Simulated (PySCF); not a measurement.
B(CCH)(F)(H) (C₂H₂BF), SMILES C#CBF. Coordinates come from a PBE-D3(BJ)/def2-SVP optimisation.

TDA-CAM-B3LYP/def2-SVPD in PySCF puts the lowest singlet excitations at 4.68, 5.72, 6.49, 6.66, 8.22, 8.59 eV.

**Question.** What are the lowest excitation roots from ADC(2)/aug-cc-pVDZ (PySCF)? (An estimate is asked for; the answer gives what the named calculation found.)

**Answer.** 5.45, 6.33, 6.75, 7.43, 8.18, 8.51 eV. S1 differs by 0.76 eV (second minus first; roots are paired by order, and the bases may differ).
